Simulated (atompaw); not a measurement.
An all-electron radial function and its pseudo partner (Lr (Z = 103))

Columns: radius, all-electron u(r) and pseudo u(r) of the 6p shell (level -37.82 eV) of lawrencium in the configuration [Xe] 4f14 5d10 5f14 6s2 6p6 6d0 7s2 7p0; PBEsol, scalar-relativistic, PAW (atompaw) scheme, atompaw 4.2.0.5.

| r (bohr) | all-electron | pseudo |
| --- | --- | --- |
| 0.113 | -0.2008 | 0.0188 |
| 0.227 | 0.3465 | 0.0743 |
| 0.340 | -0.0645 | 0.1613 |
| 0.454 | -0.4691 | 0.2746 |
| 0.567 | -0.4366 | 0.4032 |
| 0.681 | -0.1304 | 0.5393 |
| 0.794 | 0.2339 | 0.6696 |
| 0.908 | 0.5473 | 0.7862 |
| 1.021 | 0.7670 | 0.8781 |
| 1.135 | 0.8988 | 0.9402 |
| 1.248 | 0.9569 | 0.9683 |
| 1.362 | 0.9615 | 0.9633 |
| 1.475 | 0.9294 | 0.9295 |
| 1.588 | 0.8744 | 0.8744 |
| 1.702 | 0.8057 | 0.8057 |
| 1.815 | 0.7317 | 0.7317 |
| 1.929 | 0.6561 | 0.6561 |
| 2.042 | 0.5834 | 0.5834 |
| 2.156 | 0.5144 | 0.5144 |
| 2.269 | 0.4512 | 0.4512 |
| 2.383 | 0.3934 | 0.3934 |
| 2.496 | 0.3421 | 0.3421 |
| 2.610 | 0.2960 | 0.2960 |
| 2.723 | 0.2557 | 0.2557 |
| 2.837 | 0.2200 | 0.2200 |
| 2.950 | 0.1892 | 0.1892 |

Problem. How many radial nodes do the two functions have?

Solution. The all-electron 6p function has n − l − 1 = 4 (the table is too coarse to show those close to the nucleus); the pseudo-wave has 0, since the states of the same l below it are removed with the core.

Problem. At about which radius was the pseudo-wave matched?

Solution. 1.60 bohr. The columns agree to 0.0005 from 1.48 bohr on; several derivatives are matched, so the curves merge somewhat inside the radius.

Problem. Where does each function peak?

Solution. Outermost all-electron maximum near 1.36 bohr, pseudo maximum near 1.25 bohr (to the table’s step).

Problem. Is the pseudo-wave norm-conserving?

Solution. No, it belongs to a PAW set: the norm inside the radius is not constrained, and the difference is carried by the augmentation charge.

The atompaw run behind this took 11 s of wall time on one thread (processor not recorded).
